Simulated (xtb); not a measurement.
OSc, doublet, from a rough starting geometry (GFN-xTB shapes and energies of metal compounds can be far from the true ones).

The xtb input:
```
$ xtb mol.xyz --gfn 2 --uhf 1 --opt vtight --json

# file mol.xyz
2

Sc     0.03519316    -0.05603630    -0.85681498
O     -0.05106647    -0.00508021     0.89041227
```

What does this run give for the dipole moment, total energy at the end of the optimisation?


dipole moment: 4.33 D
total energy at the end of the optimisation: -4.9696 Eh
